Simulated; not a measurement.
Abridged output of a molecular run:

```
Functional definition: HF
1915 factors; integrals over basis functions are off by at most 8.2e-4 eV
mean field evaluation 1: about -66513.6264 eV, gradient 6.6e1 eV
mean field evaluation 2: about -66514.2712 eV, gradient 6.6e1 eV
mean field evaluation 4: about -66524.7028 eV, gradient 6.0e0 eV
mean field evaluation 8: about -66524.8948 eV, gradient 7.6e-1 eV
mean field evaluation 16: about -66524.8962 eV, gradient 2.9e-6 eV
mean field -66524.89615207 eV, -2444.7448413945 hartree, gradient 2.9e-6 eV, S^2 0.000000; 0 other end points of the search recorded, 0 dependent functions left out
17 core orbitals not correlated: weight in the atoms' cores, before any rotation towards them, 1.000 or more for the frozen orbitals, at most 0.000 for the correlated occupied ones
reference -66524.89615207 eV, -2444.7448413945 hartree; 25, 25 occupied and 254, 254 virtual orbitals, 1915 factors
second order -42.54777230 eV of doubles, -0.00000000 eV of singles
cycle   1  -40.43420375 eV  change     2.1e0 eV  update   1.8e-1
cycle   2  -41.96659928 eV  change    -1.5e0 eV  update   5.8e-2
cycle   3  -42.25206199 eV  change   -2.9e-1 eV  update   2.5e-2
cycle   4  -42.25092597 eV  change    1.1e-3 eV  update   7.8e-3
cycle   5  -42.26361770 eV  change   -1.3e-2 eV  update   3.4e-3
cycle   6  -42.26699201 eV  change   -3.4e-3 eV  update   7.6e-4
cycle   7  -42.26702724 eV  change   -3.5e-5 eV  update   3.1e-4
cycle   8  -42.26704864 eV  change   -2.1e-5 eV  update   9.8e-5
cycle   9  -42.26707034 eV  change   -2.2e-5 eV  update   4.6e-5
perturbative correction -2.33584172 eV, -0.0858406000 hartree
Total energy: -66569.49906413 eV, -2446.3839681799 hartree
```

Its atoms:

Cartesian coordinates in Å:
```
N 0.610 1.196 -2.734
C 0.380 0.745 -1.702
Ge 0.000 0.000 0.000
C -0.705 1.345 1.135
N -1.133 2.159 1.825
C -1.268 -1.396 -0.190
N -2.038 -2.243 -0.305
C 1.594 -0.693 0.756
N 2.561 -1.114 1.215
```

(1) Which basis set was used?
A. def2-SVPD
B. def2-TZVPPD
C. cc-pV(Q+d)Z
D. def2-TZVPP

(2) Write the keys of the input that set method, charge and spin (a neutral closed shell needs none for the last two).

Results:

(1) D. It gives 296 functions.

(2) 
```yaml
correlation: {method: ccsd_t}
```

Wall-clock times of runs on this molecule (9 atoms): CCSD(T)/def2-SVP single point, 5.5 s; CCSD(T)/def2-TZVPP single point, 17 s. They ran on one NVIDIA H100 GPU, with 2 threads of AMD EPYC 7R13. The hosts and some GPUs were shared with other jobs. The program was a development build.
